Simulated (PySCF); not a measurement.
PySCF input (HF/def2-TZVPD):

```python
from pyscf import gto, scf, dft

mol = gto.M(
    atom='''
    Al   -0.82832125   -0.71720851   -0.81811482
    Br    0.01754099    1.64283823   -1.03351702
    Br    0.29012119   -1.37644650    1.33738824
    ''',
    basis='def2-tzvpd',
    charge=-1,
    spin=0,
    verbose=4,
)

mf = scf.RHF(mol).density_fit(auxbasis='def2-universal-jkfit')
mf.conv_tol = 1e-9
mf.max_cycle = 100
mf.max_memory = 1500
mf.kernel()
if not mf.converged:
    mf = mf.newton()
    mf.kernel(mf.make_rdm1())
mf.analyze()
```

Output:

```
PySCF version 2.14.0

[INPUT] verbose = 4
[INPUT] num. atoms = 3
[INPUT] num. electrons = 84
[INPUT] charge = -1
[INPUT] spin (= nelec alpha-beta = 2S) = 0
[INPUT] symmetry False subgroup None
[INPUT] Mole.unit = angstrom
[INPUT] Symbol           X                Y                Z      unit          X                Y                Z       unit  Magmom
[INPUT]  1 Al    -0.828321250000  -0.717208510000  -0.818114820000 AA   -1.565300305657  -1.355327658107  -1.546012948248 Bohr   0.0
[INPUT]  2 Br     0.017540990000   1.642838230000  -1.033517020000 AA    0.033147667054   3.104514321665  -1.953064112877 Bohr   0.0
[INPUT]  3 Br     0.290121190000  -1.376446500000   1.337388240000 AA    0.548249592033  -2.601106910116   2.527297495814 Bohr   0.0

nuclear repulsion = 359.810391281385
number of shells = 53
number of NR pGTOs = 293
number of NR cGTOs = 157
basis = def2-tzvpd
ecp = {}

******** <class 'pyscf.df.df_jk.DFRHF'> ********
method = DFRHF
initial guess = minao
damping factor = 0
level_shift factor = 0
DIIS = <class 'pyscf.scf.diis.CDIIS'>
diis_start_cycle = 1
diis_space = 8
diis_damp = 0
SCF conv_tol = 1e-09
SCF conv_tol_grad = None
SCF max_cycles = 100
direct_scf = False
Set gradient conv threshold to 3.16228e-05
Initial guess from minao.
******** <class 'pyscf.df.df.DF'> ********
auxbasis = def2-universal-jkfit
init E= -5384.55604507458
  HOMO = -0.203355798121768  LUMO = 0.0153153976838638  gap/eV = 5.95035
cycle= 1 E= -5386.89016073651  delta_E= -2.33  |g|= 0.305  |ddm|=  1.5
  HOMO = -0.111811325167421  LUMO = 0.159441372912666  gap/eV = 7.38116
cycle= 2 E= -5386.92897202202  delta_E= -0.0388  |g|= 0.137  |ddm|= 0.698
  HOMO = -0.113260582036594  LUMO = 0.156865116012169  gap/eV = 7.35049
cycle= 3 E= -5386.93386796475  delta_E= -0.0049  |g|= 0.0443  |ddm|= 0.203
  HOMO = -0.116022673044048  LUMO = 0.155972901930274  gap/eV = 7.40138
cycle= 4 E= -5386.934520372  delta_E= -0.000652  |g|= 0.0129  |ddm|= 0.0951
  HOMO = -0.116800351706978  LUMO = 0.155278575792294  gap/eV = 7.40364
cycle= 5 E= -5386.93475459867  delta_E= -0.000234  |g|= 0.00408  |ddm|= 0.0811
  HOMO = -0.11626477080797  LUMO = 0.155023996994851  gap/eV = 7.38214
cycle= 6 E= -5386.93478411661  delta_E= -2.95e-05  |g|= 0.00109  |ddm|= 0.0336
  HOMO = -0.116263950243779  LUMO = 0.154999779038474  gap/eV = 7.38146
cycle= 7 E= -5386.93478560035  delta_E= -1.48e-06  |g|= 0.000337  |ddm|= 0.00668
  HOMO = -0.116190716497643  LUMO = 0.154991334726469  gap/eV = 7.37924
cycle= 8 E= -5386.93478571885  delta_E= -1.19e-07  |g|= 5.66e-05  |ddm|= 0.00208
  HOMO = -0.116197087511418  LUMO = 0.15499170392842  gap/eV = 7.37942
cycle= 9 E= -5386.93478572132  delta_E= -2.47e-09  |g|= 1.75e-05  |ddm|= 0.000225
  HOMO = -0.116195590622715  LUMO = 0.15499168395822  gap/eV = 7.37938
cycle= 10 E= -5386.93478572157  delta_E= -2.46e-10  |g|= 5.26e-06  |ddm|= 5.2e-05
  HOMO = -0.116195879145035  LUMO = 0.154991701164145  gap/eV = 7.37939
[...]
Extra cycle  E= -5386.93478572156  delta_E= 6.37e-12  |g|= 2.25e-06  |ddm|= 1.45e-05
converged SCF energy = -5386.93478572156
**** SCF Summaries ****
Total Energy =                       -5386.934785721560729
Nuclear Repulsion Energy =             359.810391281385080
One-electron Energy =                -8238.313116092160271
Two-electron Energy =                 2491.567939089215088
Two-electron Coulomb Energy =         2689.261252983982558
DFT Exchange-Correlation Energy =     -197.693313894767471
HOMO-LUMO gap [eV] =                     7.379389931622848
**** MO energy ****
MO #1   energy= -489.819792102029  occ= 2
MO #2   energy= -489.819791788821  occ= 2
MO #3   energy= -64.962309222092   occ= 2
MO #4   energy= -64.9623089512763  occ= 2
MO #5   energy= -58.3420652928873  occ= 2
MO #6   energy= -58.3168290537021  occ= 2
MO #7   energy= -58.3168288921769  occ= 2
MO #8   energy= -58.3166714560979  occ= 2
MO #9   energy= -58.3166714347591  occ= 2
MO #10  energy= -58.3165494848055  occ= 2
MO #11  energy= -58.3165493959762  occ= 2
MO #12  energy= -9.63493723764757  occ= 2
MO #13  energy= -9.63493641105504  occ= 2
MO #14  energy= -7.24374643637633  occ= 2
MO #15  energy= -7.24374585195234  occ= 2
MO #16  energy= -7.24247170422995  occ= 2
MO #17  energy= -7.24247128611362  occ= 2
MO #18  energy= -7.24195450589871  occ= 2
MO #19  energy= -7.24195413039038  occ= 2
MO #20  energy= -4.75052013692739  occ= 2
MO #21  energy= -3.06025324597017  occ= 2
MO #22  energy= -3.06012510529593  occ= 2
MO #23  energy= -3.05953263826735  occ= 2
MO #24  energy= -2.98491549149626  occ= 2
MO #25  energy= -2.98491210569033  occ= 2
MO #26  energy= -2.98441186023995  occ= 2
MO #27  energy= -2.98440658883691  occ= 2
MO #28  energy= -2.98377172857827  occ= 2
MO #29  energy= -2.98376460156189  occ= 2
MO #30  energy= -2.98225106820763  occ= 2
MO #31  energy= -2.98224618970627  occ= 2
MO #32  energy= -2.98219868391997  occ= 2
MO #33  energy= -2.98219499163063  occ= 2
MO #34  energy= -0.805555340810175 occ= 2
MO #35  energy= -0.795670535114062 occ= 2
MO #36  energy= -0.344267953993244 occ= 2
MO #37  energy= -0.270755137128647 occ= 2
MO #38  energy= -0.253531971652772 occ= 2
MO #39  energy= -0.247726856520934 occ= 2
MO #40  energy= -0.234206877076334 occ= 2
MO #41  energy= -0.222611239486532 occ= 2
MO #42  energy= -0.116195879145035 occ= 2
MO #43  energy= 0.154991701164145  occ= 0
MO #44  energy= 0.161389213779386  occ= 0
MO #45  energy= 0.171559433521129  occ= 0
MO #46  energy= 0.180693186209403  occ= 0
MO #47  energy= 0.192628356864356  occ= 0
MO #48  energy= 0.199463021320439  occ= 0
MO #49  energy= 0.205470194760644  occ= 0
MO #50  energy= 0.210126838328854  occ= 0
MO #51  energy= 0.229877499450547  occ= 0
MO #52  energy= 0.239259336347171  occ= 0
MO #53  energy= 0.268197132844247  occ= 0
MO #54  energy= 0.281342618039443  occ= 0
MO #55  energy= 0.290550866976143  occ= 0
MO #56  energy= 0.324389392104113  occ= 0
MO #57  energy= 0.330530350271696  occ= 0
MO #58  energy= 0.358890881334885  occ= 0
MO #59  energy= 0.362564215881293  occ= 0
MO #60  energy= 0.362792959094223  occ= 0
MO #61  energy= 0.376641796454741  occ= 0
MO #62  energy= 0.379958413137202  occ= 0
MO #63  energy= 0.396940942664571  occ= 0
MO #64  energy= 0.413441598699382  occ= 0
MO #65  energy= 0.416994475570897  occ= 0
MO #66  energy= 0.417406826370857  occ= 0
MO #67  energy= 0.420011222710217  occ= 0
MO #68  energy= 0.434392413649665  occ= 0
MO #69  energy= 0.446600711584844  occ= 0
MO #70  energy= 0.518674039309694  occ= 0
MO #71  energy= 0.532745502336962  occ= 0
MO #72  energy= 0.54814488753715   occ= 0
MO #73  energy= 0.55241102841298   occ= 0
MO #74  energy= 0.57532617867103   occ= 0
MO #75  energy= 0.588150258943311  occ= 0
MO #76  energy= 0.596078514285915  occ= 0
MO #77  energy= 0.627389347003321  occ= 0
MO #78  energy= 0.651804193151001  occ= 0
MO #79  energy= 0.681879316894447  occ= 0
MO #80  energy= 0.683343270380706  occ= 0
MO #81  energy= 0.700743988278406  occ= 0
MO #82  energy= 0.757821649087816  occ= 0
MO #83  energy= 0.768525964907943  occ= 0
MO #84  energy= 0.774765227516459  occ= 0
MO #85  energy= 0.78038093659682   occ= 0
MO #86  energy= 0.792791830199905  occ= 0
MO #87  energy= 0.795159829381741  occ= 0
MO #88  energy= 0.808350335390262  occ= 0
MO #89  energy= 0.827106214550669  occ= 0
MO #90  energy= 0.832852388648672  occ= 0
MO #91  energy= 0.849905882062712  occ= 0
MO #92  energy= 0.882782626251361  occ= 0
MO #93  energy= 0.938445307962533  occ= 0
MO #94  energy= 0.962115590171315  occ= 0
MO #95  energy= 1.11152260054487   occ= 0
MO #96  energy= 1.14582736152973   occ= 0
MO #97  energy= 1.16526732128247   occ= 0
MO #98  energy= 1.16983201429184   occ= 0
MO #99  energy= 1.18024166123148   occ= 0
MO #100 energy= 1.19377694952172   occ= 0
MO #101 energy= 1.22812289469218   occ= 0
MO #102 energy= 1.24164617485042   occ= 0
MO #103 energy= 1.24751314069722   occ= 0
MO #104 energy= 1.28841493627771   occ= 0
MO #105 energy= 1.34197039649177   occ= 0
MO #106 energy= 1.35572707581889   occ= 0
MO #107 energy= 1.39655037847582   occ= 0
MO #108 energy= 1.42340260359364   occ= 0
MO #109 energy= 1.94388724439401   occ= 0
[...]
```
